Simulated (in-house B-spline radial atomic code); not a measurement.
**Ionising Lr8+ with different functionals**

Computed with a radial B-spline atomic code at the basis-set limit: four-component Dirac-Coulomb Hamiltonian, Fermi nucleus of rms radius 5.94651 fm, spin-restricted, spherical fractional occupations for the functionals, and exact exchange of hybrids averaged over the configuration. The ionisation energy is the difference of two self-consistent energies, [Rn] 5f9 → [Rn] 5f8, without Breit or QED terms; ε is the level of the shell that loses the electron (mean over j). The electron is taken from both j subshells in proportion to 2j + 1, so the result is a j average, not the step between ground levels.

```tsv
method	rung	ΔSCF (eV)	-ε(5f) (eV)
BHandHLYP	global hybrid	?	?
B3LYP	global hybrid	147.18	138.65
LC-wPBE	range-separated hybrid	?	?
HSE06	range-separated hybrid	147.23	138.97
```

What does LC-wPBE give?

ΔSCF 147.29 eV, and -ε(5f) = 141.61 eV.

What does BHandHLYP give?

ΔSCF 146.76 eV, and -ε(5f) = 142.40 eV.

Among the functionals, which spreads more, the ΔSCF values or the orbital energies?

The orbital energies: ΔSCF values span about 0.53 eV and the orbital energies 3.75 eV; here energy differences depend much less on the functional than eigenvalues do.

How do they compare with the NIST value?

NIST lists 143 eV ± 2.2 (tabulated theory, ground level to ground level). Errors run from +3.76 to +4.29 eV; all lie within about twice that uncertainty, so the table can't rank the methods.

Run times: 4 timed runs behind this took 2.8 to 11 s of wall time each, on one thread (processor not recorded).
